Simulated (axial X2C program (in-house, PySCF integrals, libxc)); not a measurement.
TsH at several levels of theory

Computed with an axial X2C code built on PySCF integrals. Spin-free means the one-electron spin-free X2C Hamiltonian; two-component (2c) means X2C with spin–orbit coupling and atomic mean-field two-electron Coulomb and Gaunt terms, so the difference of the two also holds small scalar two-electron terms. Basis: Ts dyall-cv3z [14s16p11d8f1g], H dyall-v3z [6s2p1d] (cores contracted in-house); Gaussian nuclei, density fitting, unrestricted open shells. Masses: Ts 294 u (mass number), H 1.008 u.

The run was started with this input:
```json
{"zs": [117, 1], "q": 0, "bas": ["dyall-cv3z", "dyall-v3z"], "levels": ["PBE0", "HF", "PBEsol"], "cc": true, "r0": 1.97, "thr": -2.0, "nmax": 110, "npts": 10, "nst": 2, "ntry": 8}
```
```bash
python so2c.py task.json out
```

Keys: zs atomic numbers; q charge; bas basis sets; levels methods; cc coupled cluster on or off; r0 starting distance in Å; thr threshold in hartree for freezing inner shells (an s shell follows its p shell); nmax most natural virtual spinors; npts points on the curve; nst determinants followed; ntry starts of the search. HF also brings MP2.

State, spin-free: M_S = 0, Λ = 0 (closed shell); electrons by block: σα: 19, σβ: 19, π+α: 12, π+β: 12, π-α: 12, π-β: 12, δ+α: 6, δ+β: 6, δ-α: 6, δ-β: 6, φ+α: 2, φ+β: 2, φ-α: 2, φ-β: 2. Fragments: Ts + H.

State, 2c: Ω = 0 (closed shell); electrons by block: 1/2: 31, -1/2: 31, 3/2: 18, -3/2: 18, 5/2: 8, -5/2: 8, 7/2: 2, -7/2: 2. Fragments: Ts + H.

```json
{"Hamiltonian": "spin-free", "level": "PBE0", "Re (Å)": "1.807", "ωe (cm⁻¹)": "2018.7", "ωexe (cm⁻¹)": "26.6", "Be (cm⁻¹)": "5.139", "αe (cm⁻¹)": "0.11", "De (eV)": "2.77", "D0 (eV)": "2.65", "k (mdyn/Å)": "2.41", "μ (D)": "-0.55"}
{"Hamiltonian": "spin-free", "level": "HF", "Re (Å)": "1.795", "ωe (cm⁻¹)": "2092.8", "ωexe (cm⁻¹)": "24.7", "Be (cm⁻¹)": "5.209", "αe (cm⁻¹)": "0.104", "De (eV)": "1.64", "D0 (eV)": "1.51", "k (mdyn/Å)": "2.59", "μ (D)": "-0.70"}
{"Hamiltonian": "spin-free", "level": "MP2", "Re (Å)": "1.785", "ωe (cm⁻¹)": "2090.6", "ωexe (cm⁻¹)": "27.2", "Be (cm⁻¹)": "5.266", "αe (cm⁻¹)": "0.112", "De (eV)": "2.76", "D0 (eV)": "2.63", "k (mdyn/Å)": "2.59", "μ (D)": "n/a"}
{"Hamiltonian": "spin-free", "level": "CCSD", "Re (Å)": "1.799", "ωe (cm⁻¹)": "2017.2", "ωexe (cm⁻¹)": "29.7", "Be (cm⁻¹)": "5.187", "αe (cm⁻¹)": "0.119", "De (eV)": "2.79", "D0 (eV)": "2.67", "k (mdyn/Å)": "2.41", "μ (D)": "n/a"}
{"Hamiltonian": "spin-free", "level": "CCSD(T)", "Re (Å)": "1.803", "ωe (cm⁻¹)": "1991.1", "ωexe (cm⁻¹)": "31.3", "Be (cm⁻¹)": "5.163", "αe (cm⁻¹)": "0.122", "De (eV)": "2.85", "D0 (eV)": "2.73", "k (mdyn/Å)": "2.35", "μ (D)": "n/a"}
{"Hamiltonian": "spin-free", "level": "PBEsol", "Re (Å)": "1.819", "ωe (cm⁻¹)": "1965.0", "ωexe (cm⁻¹)": "27.4", "Be (cm⁻¹)": "5.072", "αe (cm⁻¹)": "0.113", "De (eV)": "3.07", "D0 (eV)": "2.95", "k (mdyn/Å)": "2.29", "μ (D)": "-0.45"}
{"Hamiltonian": "2c", "level": "PBE0", "Re (Å)": "1.963", "ωe (cm⁻¹)": "1550.3", "ωexe (cm⁻¹)": "22.1", "Be (cm⁻¹)": "4.356", "αe (cm⁻¹)": "0.102", "De (eV)": "1.77", "D0 (eV)": "1.68", "k (mdyn/Å)": "1.42", "μ (D)": "-1.97"}
{"Hamiltonian": "2c", "level": "HF", "Re (Å)": "1.971", "ωe (cm⁻¹)": "1562.0", "ωexe (cm⁻¹)": "19.5", "Be (cm⁻¹)": "4.321", "αe (cm⁻¹)": "0.0929", "De (eV)": "0.662", "D0 (eV)": "0.565", "k (mdyn/Å)": "1.44", "μ (D)": "-2.60"}
{"Hamiltonian": "2c", "level": "MP2", "Re (Å)": "1.918", "ωe (cm⁻¹)": "1652.3", "ωexe (cm⁻¹)": "21.9", "Be (cm⁻¹)": "4.563", "αe (cm⁻¹)": "0.103", "De (eV)": "1.64", "D0 (eV)": "1.53", "k (mdyn/Å)": "1.62", "μ (D)": "n/a"}
{"Hamiltonian": "2c", "level": "CCSD", "Re (Å)": "1.957", "ωe (cm⁻¹)": "1534.0", "ωexe (cm⁻¹)": "23.6", "Be (cm⁻¹)": "4.382", "αe (cm⁻¹)": "0.109", "De (eV)": "1.78", "D0 (eV)": "1.68", "k (mdyn/Å)": "1.39", "μ (D)": "n/a"}
{"Hamiltonian": "2c", "level": "CCSD(T)", "Re (Å)": "1.962", "ωe (cm⁻¹)": "1506.5", "ωexe (cm⁻¹)": "25.5", "Be (cm⁻¹)": "4.36", "αe (cm⁻¹)": "0.114", "De (eV)": "1.83", "D0 (eV)": "1.74", "k (mdyn/Å)": "1.34", "μ (D)": "n/a"}
{"Hamiltonian": "2c", "level": "PBEsol", "Re (Å)": "1.971", "ωe (cm⁻¹)": "1516.8", "ωexe (cm⁻¹)": "23.3", "Be (cm⁻¹)": "4.322", "αe (cm⁻¹)": "0.107", "De (eV)": "2.06", "D0 (eV)": "1.97", "k (mdyn/Å)": "1.36", "μ (D)": "-1.72"}
```

Correlated methods: 18 electrons correlated (number of frozen shells: Ts 6 s, 5 p, 3 d, 2 f; H none), 178 virtual spin orbitals or spinors in MP2, 110 natural virtuals in coupled cluster.

Dipoles are positive if H is the positive end.

One determinant describes the state; a PBE0 search over occupations chose it and may have missed a lower one. Closed shells are restricted here (equal orbitals for both partners); the stretched side of such a curve lies too high. De is counted from the lowest determinant-based energies of the atoms at the same level, without counterpoise correction. CCSD and (T) use frozen natural virtuals with an MP2 correction for the truncation; (T) itself is uncorrected, so its De runs slightly low. Without a current term, density functionals place determinants with orbital angular momentum somewhat too high.

Rough cost a point (2c) on 1 thread(s) of a shared host, integrals apart: PBE0 0.6 s, HF 0.4 s, CCSD(T) 26 s, PBEsol 0.3 s.

The whole task took 7.8 min on 1 thread of Intel(R) Xeon(R) Processor @ 2.30GHz, with other jobs on the host.
